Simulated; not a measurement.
Values are calculated unless marked as measured or tabulated.
Problem. Coulomb parameter of the 4f shell of the neodymium ion Nd3+ in the model configuration [Xe] 4f2 6p1, as a second difference U = [E(n + 0.25) + E(n - 0.25) - 2 E(n)] / (0.25)^2 with all orbitals relaxed. "Bare": the charge of the atom changes with n. "Screened": the 6p shell takes up the change at fixed total charge, which measures U(4f,4f) + U(6p,6p) - 2 U(4f,6p). Level of theory: scalar-relativistic Kohn-Sham, PBE, spin-unpolarised, spherical densities, finite nucleus; Fermi nuclear charge, rms radius 4.9123 fm (a radial shooting solver on a logarithmic mesh with Libxc functionals). Estimate both.

Solution. U(bare) = 19.201 eV, U(screened by 6p) = 9.228 eV, against the Slater integral F0(4f,4f) = 27.748 eV with frozen orbitals.

Cost: 5 timed runs behind this took 0.1 s of wall time each, on one thread (processor not recorded).
